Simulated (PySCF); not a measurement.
PySCF input (M06-2X/def2-TZVPD):

```python
from pyscf import gto, scf, dft

mol = gto.M(
    atom='''
    K    -0.00000000   -0.00000000   -0.96563690
    F     0.00000000    0.00000000    2.03856679
    ''',
    basis='def2-tzvpd',
    charge=1,
    spin=1,
    symmetry='C2v',
    verbose=4,
)

mf = dft.UKS(mol, xc='m062x').density_fit(auxbasis='def2-universal-jkfit')
mf.grids.level = 4
mf.conv_tol = 1e-9
mf.max_cycle = 100
mf.max_memory = 1500
mf.kernel()
if not mf.converged:
    mf = mf.newton()
    mf.kernel(mf.make_rdm1())
mf.analyze()
```

Output:

```
PySCF version 2.14.0

[INPUT] verbose = 4
[INPUT] num. atoms = 2
[INPUT] num. electrons = 27
[INPUT] charge = 1
[INPUT] spin (= nelec alpha-beta = 2S) = 1
[INPUT] symmetry C2v subgroup None
[INPUT] Mole.unit = angstrom
[INPUT] Symbol           X                Y                Z      unit          X                Y                Z       unit  Magmom
[INPUT]  1 K      0.000000000000   0.000000000000  -0.965636900000 AA    0.000000000000   0.000000000000  -1.824789276774 Bohr   0.0
[INPUT]  2 F      0.000000000000   0.000000000000   2.038566790000 AA    0.000000000000   0.000000000000   3.852332919734 Bohr   0.0

nuclear repulsion = 30.1208947211299
point group symmetry = Coov, use subgroup C2v
symmetry origin: [0.00000000e+00 0.00000000e+00 6.74902166e-10]
symmetry axis x: [1. 0. 0.]
symmetry axis y: [0. 1. 0.]
symmetry axis z: [0. 0. 1.]
num. orbitals of irrep A1 = 35
num. orbitals of irrep A2 = 7
num. orbitals of irrep B1 = 17
num. orbitals of irrep B2 = 17
number of shells = 28
number of NR pGTOs = 123
number of NR cGTOs = 76
basis = def2-tzvpd
ecp = {}

******** <class 'pyscf.df.df_jk.DFSymAdaptedUKS'> ********
method = DFSymAdaptedUKS
initial guess = minao
damping factor = 0
level_shift factor = 0
DIIS = <class 'pyscf.scf.diis.CDIIS'>
diis_start_cycle = 1
diis_space = 8
diis_damp = 0
SCF conv_tol = 1e-09
SCF conv_tol_grad = None
SCF max_cycles = 100
direct_scf = False
number electrons alpha = 14  beta = 13
XC library pyscf.dft.libxc version 7.1.2
    S. Lehtola, C. Steigemann, M. J. T. Oliveira, and M. A. L. Marques,  SoftwareX 7, 1–5 (2018)
XC functionals = m062x
    Y. Zhao and D. G. Truhlar,  Theor. Chem. Acc. 120, 215 (2008)
    Y. Zhao and D. G. Truhlar,  Theor. Chem. Acc. 120, 215 (2008)
radial grids:
    Treutler-Ahlrichs [JCP 102, 346 (1995); DOI:10.1063/1.469408] (M4) radial grids

becke partition: Becke, JCP 88, 2547 (1988); DOI:10.1063/1.454033
pruning grids: <function nwchem_prune>
grids dens level: 4
symmetrized grids: C2v
atomic radii adjust function: <function treutler_atomic_radii_adjust>
small_rho_cutoff = 0
Freeze 0 electrons in irreps []
    27 free electrons in irreps A1 A2 B1 B2
Set gradient conv threshold to 3.16228e-05
[...]
beta  HOMO (B1) = -0.721841826408751  LUMO (B2) = -0.349825161444265
  HOMO = -0.721841826409  LUMO = -0.349825161444  gap/eV = 10.12309
Extra cycle  E= -699.479104279064  delta_E= -3.96e-11  |g|= 2.32e-06  |ddm|= 6.32e-06
converged SCF energy = -699.479104279064  <S^2> = 0.75199365  2S+1 = 2.0019927
**** SCF Summaries ****
Total Energy =                        -699.479104279063904
Nuclear Repulsion Energy =              30.120894721129918
One-electron Energy =                -1017.741143233535013
Two-electron Energy =                  288.141144233341151
Two-electron Coulomb Energy =          331.801342292751485
DFT Exchange-Correlation Energy =      -43.660198059410355
HOMO-LUMO gap [eV] =                    10.123089076221627
Wave-function symmetry = B2
alpha occupancy for each irrep:     A1   A2   B1   B2
                                     8    0    3    3
beta  occupancy for each irrep:     A1   A2   B1   B2
                                     8    0    3    2
**** MO energy ****
alpha MO #1 (A1 #1), energy= -131.298510585665 occ= 1
alpha MO #2 (A1 #2), energy= -25.5241618527698 occ= 1
alpha MO #3 (A1 #3), energy= -13.8298751131046 occ= 1
alpha MO #4 (B2 #1), energy= -11.1421375081949 occ= 1
alpha MO #5 (B1 #1), energy= -11.1421230166645 occ= 1
alpha MO #6 (A1 #4), energy= -11.1420328001543 occ= 1
alpha MO #7 (A1 #5), energy= -1.72576500119176 occ= 1
alpha MO #8 (A1 #6), energy= -1.56032315169546 occ= 1
alpha MO #9 (B2 #2), energy= -1.05151564872395 occ= 1
alpha MO #10 (B1 #2), energy= -1.05135905116611 occ= 1
alpha MO #11 (A1 #7), energy= -1.05099524577274 occ= 1
alpha MO #12 (B2 #3), energy= -0.840862470880205 occ= 1
alpha MO #13 (A1 #8), energy= -0.765100154863894 occ= 1
alpha MO #14 (B1 #3), energy= -0.761612646299737 occ= 1
alpha MO #15 (A1 #9), energy= -0.194662776440822 occ= 0
alpha MO #16 (B2 #4), energy= -0.131224090950885 occ= 0
alpha MO #17 (B1 #4), energy= -0.13021262945159 occ= 0
alpha MO #18 (A1 #10), energy= -0.124693616601131 occ= 0
alpha MO #19 (B2 #5), energy= -0.0779235988687823 occ= 0
alpha MO #20 (B1 #5), energy= -0.0765773277292627 occ= 0
alpha MO #21 (A1 #11), energy= -0.0758798472777809 occ= 0
alpha MO #22 (A2 #1), energy= -0.0758535481592164 occ= 0
alpha MO #23 (A1 #12), energy= -0.0714274474429327 occ= 0
alpha MO #24 (A1 #13), energy= -0.0607905480004977 occ= 0
alpha MO #25 (B2 #6), energy= -0.0431497059659787 occ= 0
alpha MO #26 (B1 #6), energy= -0.0428123003732033 occ= 0
alpha MO #27 (A1 #14), energy= -0.0381270233311743 occ= 0
alpha MO #28 (A1 #15), energy= 0.0108940318983145 occ= 0
alpha MO #29 (B2 #7), energy= 0.0134063405729208 occ= 0
alpha MO #30 (B1 #7), energy= 0.017493906062457 occ= 0
alpha MO #31 (A1 #16), energy= 0.109700501411145 occ= 0
alpha MO #32 (A2 #2), energy= 0.109745981573762 occ= 0
alpha MO #33 (A1 #17), energy= 0.110229275806631 occ= 0
alpha MO #34 (B2 #8), energy= 0.116114293592046 occ= 0
alpha MO #35 (B1 #8), energy= 0.11678519352556 occ= 0
alpha MO #36 (A1 #18), energy= 0.179094191335309 occ= 0
alpha MO #37 (A1 #19), energy= 0.327390538518401 occ= 0
alpha MO #38 (A2 #3), energy= 0.357202840214137 occ= 0
alpha MO #39 (A1 #20), energy= 0.357966597879518 occ= 0
alpha MO #40 (B2 #9), energy= 0.387385036573042 occ= 0
alpha MO #41 (B1 #9), energy= 0.388913695027071 occ= 0
alpha MO #42 (B2 #10), energy= 0.505982093788261 occ= 0
alpha MO #43 (B1 #10), energy= 0.506479048126766 occ= 0
alpha MO #44 (A1 #21), energy= 0.560199177670739 occ= 0
alpha MO #45 (B2 #11), energy= 0.570912641894561 occ= 0
alpha MO #46 (B1 #11), energy= 0.587488950257494 occ= 0
alpha MO #47 (A1 #22), energy= 0.673394391472037 occ= 0
alpha MO #48 (A1 #23), energy= 0.828740863368914 occ= 0
alpha MO #49 (A1 #24), energy= 0.92898006201537 occ= 0
alpha MO #50 (A1 #25), energy= 0.988841927157253 occ= 0
alpha MO #51 (A2 #4), energy= 0.9888435884631 occ= 0
alpha MO #52 (B2 #12), energy= 1.00715720187571 occ= 0
alpha MO #53 (B1 #12), energy= 1.00744876648938 occ= 0
alpha MO #54 (A1 #26), energy= 1.08659018472263 occ= 0
alpha MO #55 (A1 #27), energy= 2.04075143436034 occ= 0
alpha MO #56 (A2 #5), energy= 2.04561006510724 occ= 0
alpha MO #57 (B2 #13), energy= 2.07243802297053 occ= 0
alpha MO #58 (B1 #13), energy= 2.10725200324238 occ= 0
alpha MO #59 (A1 #28), energy= 2.15096744403102 occ= 0
alpha MO #60 (B2 #14), energy= 3.07706487007079 occ= 0
alpha MO #61 (B1 #14), energy= 3.13571733427761 occ= 0
alpha MO #62 (A1 #29), energy= 3.18254780235154 occ= 0
alpha MO #63 (A1 #30), energy= 3.81401683779152 occ= 0
alpha MO #64 (B2 #15), energy= 6.6203362589244 occ= 0
alpha MO #65 (A1 #31), energy= 6.62876000706561 occ= 0
alpha MO #66 (B1 #15), energy= 6.63060020908899 occ= 0
alpha MO #67 (A2 #6), energy= 6.65472166829835 occ= 0
alpha MO #68 (B2 #16), energy= 6.65475141342055 occ= 0
alpha MO #69 (B1 #16), energy= 6.69923563245143 occ= 0
alpha MO #70 (A1 #32), energy= 6.69980160626722 occ= 0
alpha MO #71 (A1 #33), energy= 8.12611130069818 occ= 0
alpha MO #72 (A2 #7), energy= 8.14312719973378 occ= 0
alpha MO #73 (B2 #17), energy= 8.15931963571351 occ= 0
alpha MO #74 (B1 #17), energy= 8.22994784489589 occ= 0
alpha MO #75 (A1 #34), energy= 8.24955790599856 occ= 0
alpha MO #76 (A1 #35), energy= 56.7992059452912 occ= 0
beta  MO #1 (A1 #1), energy= -131.298525757036 occ= 1
beta  MO #2 (A1 #2), energy= -25.5014054499357 occ= 1
beta  MO #3 (A1 #3), energy= -13.8298841142388 occ= 1
beta  MO #4 (B2 #1), energy= -11.1421414492281 occ= 1
beta  MO #5 (B1 #1), energy= -11.1421324712211 occ= 1
beta  MO #6 (A1 #4), energy= -11.1420614352068 occ= 1
beta  MO #7 (A1 #5), energy= -1.72578453569101 occ= 1
beta  MO #8 (A1 #6), energy= -1.45400892956668 occ= 1
beta  MO #9 (B2 #2), energy= -1.05151812743236 occ= 1
beta  MO #10 (B1 #2), energy= -1.05136784391268 occ= 1
beta  MO #11 (A1 #7), energy= -1.05092489101775 occ= 1
beta  MO #12 (A1 #8), energy= -0.725493545697411 occ= 1
beta  MO #13 (B1 #3), energy= -0.721841826408751 occ= 1
beta  MO #14 (B2 #3), energy= -0.349825161444265 occ= 0
beta  MO #15 (A1 #9), energy= -0.194982454764357 occ= 0
beta  MO #16 (B1 #4), energy= -0.130830067371544 occ= 0
beta  MO #17 (B2 #4), energy= -0.129515414039176 occ= 0
beta  MO #18 (A1 #10), energy= -0.12611045476754 occ= 0
beta  MO #19 (A2 #1), energy= -0.0762837270817751 occ= 0
beta  MO #20 (A1 #11), energy= -0.0762373253663495 occ= 0
beta  MO #21 (B1 #5), energy= -0.0758069306982119 occ= 0
beta  MO #22 (B2 #5), energy= -0.0739594148168923 occ= 0
beta  MO #23 (A1 #12), energy= -0.0730767718253597 occ= 0
beta  MO #24 (A1 #13), energy= -0.0608719862648562 occ= 0
beta  MO #25 (B1 #6), energy= -0.0435854436699756 occ= 0
beta  MO #26 (B2 #6), energy= -0.0422656476196881 occ= 0
```
